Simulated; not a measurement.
All-electron atom: Ds VII in [Xe] 4f14 5d10 5f14 6s1 6p6 6d5 (not the ground configuration). Calculated with a radial shooting solver on a logarithmic mesh with Libxc functionals: scalar-relativistic Kohn-Sham, PBE, spin-polarised, spherical densities, finite nucleus; open shells are filled with parallel spins first (spin-orbit coupling, left out, can overturn this in heavy ions); Fermi nuclear charge, rms radius 6.05 fm (estimated from 0.836 A^(1/3) + 0.57 fm).

Normalised radial functions P(r) = r R(r), r in bohr:

```
   r/bohr * 5d down, o 5f up (the largest magnitude, 1.27, reaches the edge; | marks zero, & curves that meet)
 0.002309                             &
 0.003585                             &
 0.005566                             &
 0.008642                             &
  0.01342                             o*
    0.021                             o  *
  0.03261                             |o     *
  0.05063                             | o         *
  0.07862                             |     o      *
   0.1231                             *            o
   0.1911           *                 |              o
   0.2967                       *     | o
   0.4606         o                   |                          *
    0.721  o                          |                          *
    1.119               o             |       *
    1.738                         o   |*
    2.699                             &
    4.224                             &
```

5d down: eigenvalue -325.30 eV, 2 radial nodes at r = 0.123, 0.322 bohr, <r> = 0.612 bohr, 90 % of the charge inside 0.881 bohr. 5f up: eigenvalue -138.39 eV, 1 radial node at r = 0.310 bohr, <r> = 0.745 bohr, 90 % of the charge inside 1.13 bohr.

Timing: the run behind this needed 0.46 s of wall time on one thread (processor not recorded).
